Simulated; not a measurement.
Values are calculated unless marked as measured or tabulated.
All-electron atom: Ta2+ in [Xe] 4f14 5d1 6d2 (not the ground configuration).

Code: a radial shooting solver on a logarithmic mesh with Libxc functionals. Model: non-relativistic Kohn-Sham, LDA (Slater exchange, Perdew-Zunger correlation), spin-polarised, spherical densities, point nucleus; open shells are filled with parallel spins first (spin-orbit coupling, left out, can overturn this in heavy ions); relativity is left out, which matters for an element this heavy.

Energy parts (eV):
total: -402563.40
kinetic: 402417.17
electron-nucleus: -956931.69
Hartree: 159875.96
exchange-correlation: -7924.85

Orbitals (lengths in bohr, moments of r in powers of bohr):
[
 {"orbital": "1s up", "occ.": "1", "eigenvalue (eV)": "-61944.64", "<r^4>": "8.369e-07", "<r>": "0.02077", "<1/r>": "72.41"},
 {"orbital": "1s down", "occ.": "1", "eigenvalue (eV)": "-61944.64", "<r^4>": "8.369e-07", "<r>": "0.02077", "<1/r>": "72.41"},
 {"orbital": "2s up", "occ.": "1", "eigenvalue (eV)": "-10173.86", "<r^4>": "0.0001369", "<r>": "0.08778", "<1/r>": "16.97"},
 {"orbital": "2s down", "occ.": "1", "eigenvalue (eV)": "-10173.79", "<r^4>": "0.0001369", "<r>": "0.08778", "<1/r>": "16.97"},
 {"orbital": "2p up", "occ.": "3", "eigenvalue (eV)": "-9749.904", "<r^4>": "0.00008619", "<r>": "0.07425", "<1/r>": "17.01"},
 {"orbital": "2p down", "occ.": "3", "eigenvalue (eV)": "-9749.846", "<r^4>": "0.00008619", "<r>": "0.07425", "<1/r>": "17.01"},
 {"orbital": "3s up", "occ.": "1", "eigenvalue (eV)": "-2332.153", "<r^4>": "0.004811", "<r>": "0.2234", "<1/r>": "6.511"},
 {"orbital": "3s down", "occ.": "1", "eigenvalue (eV)": "-2332.121", "<r^4>": "0.004811", "<r>": "0.2234", "<1/r>": "6.511"},
 {"orbital": "3p up", "occ.": "3", "eigenvalue (eV)": "-2135.762", "<r^4>": "0.004300", "<r>": "0.2133", "<1/r>": "6.464"},
 {"orbital": "3p down", "occ.": "3", "eigenvalue (eV)": "-2135.730", "<r^4>": "0.004300", "<r>": "0.2133", "<1/r>": "6.464"},
 {"orbital": "3d up", "occ.": "5", "eigenvalue (eV)": "-1768.492", "<r^4>": "0.002937", "<r>": "0.1872", "<1/r>": "6.387"},
 {"orbital": "3d down", "occ.": "5", "eigenvalue (eV)": "-1768.443", "<r^4>": "0.002937", "<r>": "0.1872", "<1/r>": "6.387"},
 {"orbital": "4s up", "occ.": "1", "eigenvalue (eV)": "-483.2847", "<r^4>": "0.1147", "<r>": "0.4993", "<1/r>": "2.803"},
 {"orbital": "4s down", "occ.": "1", "eigenvalue (eV)": "-483.2200", "<r^4>": "0.1147", "<r>": "0.4993", "<1/r>": "2.803"},
 {"orbital": "4p up", "occ.": "3", "eigenvalue (eV)": "-401.8305", "<r^4>": "0.1274", "<r>": "0.5070", "<1/r>": "2.711"},
 {"orbital": "4p down", "occ.": "3", "eigenvalue (eV)": "-401.7614", "<r^4>": "0.1273", "<r>": "0.5070", "<1/r>": "2.711"},
 {"orbital": "4d up", "occ.": "5", "eigenvalue (eV)": "-253.4306", "<r^4>": "0.1657", "<r>": "0.5257", "<1/r>": "2.510"},
 {"orbital": "4d down", "occ.": "5", "eigenvalue (eV)": "-253.3456", "<r^4>": "0.1655", "<r>": "0.5256", "<1/r>": "2.511"},
 {"orbital": "4f up", "occ.": "7", "eigenvalue (eV)": "-61.1032", "<r^4>": "0.5281", "<r>": "0.6157", "<1/r>": "2.056"},
 {"orbital": "4f down", "occ.": "7", "eigenvalue (eV)": "-60.9466", "<r^4>": "0.5188", "<r>": "0.6142", "<1/r>": "2.059"},
 {"orbital": "5s up", "occ.": "1", "eigenvalue (eV)": "-88.5570", "<r^4>": "3.687", "<r>": "1.191", "<1/r>": "1.103"},
 {"orbital": "5s down", "occ.": "1", "eigenvalue (eV)": "-87.8917", "<r^4>": "3.658", "<r>": "1.188", "<1/r>": "1.106"},
 {"orbital": "5p up", "occ.": "3", "eigenvalue (eV)": "-65.0562", "<r^4>": "5.639", "<r>": "1.310", "<1/r>": "0.9935"},
 {"orbital": "5p down", "occ.": "3", "eigenvalue (eV)": "-64.3142", "<r^4>": "5.578", "<r>": "1.307", "<1/r>": "0.9963"},
 {"orbital": "5d up", "occ.": "1", "eigenvalue (eV)": "-29.8644", "<r^4>": "20.62", "<r>": "1.750", "<1/r>": "0.7314"},
 {"orbital": "5d down", "occ.": "0", "eigenvalue (eV)": "-28.9324", "<r^4>": "19.75", "<r>": "1.737", "<1/r>": "0.7365"},
 {"orbital": "6s up", "occ.": "0", "eigenvalue (eV)": "-23.3766", "<r^4>": "117.1", "<r>": "2.848", "<1/r>": "0.4479"},
 {"orbital": "6s down", "occ.": "0", "eigenvalue (eV)": "-22.0302", "<r^4>": "111.1", "<r>": "2.807", "<1/r>": "0.4558"},
 {"orbital": "6p up", "occ.": "0", "eigenvalue (eV)": "-17.8575", "<r^4>": "212.3", "<r>": "3.304", "<1/r>": "0.3842"},
 {"orbital": "6p down", "occ.": "0", "eigenvalue (eV)": "-16.3311", "<r^4>": "207.6", "<r>": "3.265", "<1/r>": "0.3911"},
 {"orbital": "6d up", "occ.": "2", "eigenvalue (eV)": "-10.3829", "<r^4>": "753.0", "<r>": "4.547", "<1/r>": "0.2817"},
 {"orbital": "6d down", "occ.": "0", "eigenvalue (eV)": "-8.8465", "<r^4>": "934.8", "<r>": "4.749", "<1/r>": "0.2697"}
]

The highest occupied level is 6d up at -10.383 eV. The configuration is held as typed, so some empty levels lie below it. Summed over all electrons, <r^2> = 77.52 bohr^2, which gives a Langevin (diamagnetic) susceptibility term of -61.4 x 10^-6 cm^3/mol. Virial ratio -V/T = 2.00036. Spin moment in Bohr magnetons: 3. The density falls to 0.001 e/bohr^3 at r = 5.57 bohr. The electron density at the nucleus is 2.779e+05 e/bohr^3. The spin density at the nucleus is -0.8382 e/bohr^3 (1s -0.0174, 2s -0.0461, 3s -0.0321, 4s 0.0145, 5s -0.7571).

Run time: the calculation behind this took 0.28 s on one thread of Intel Xeon Platinum 8488C. The host was shared, so the time is rough.
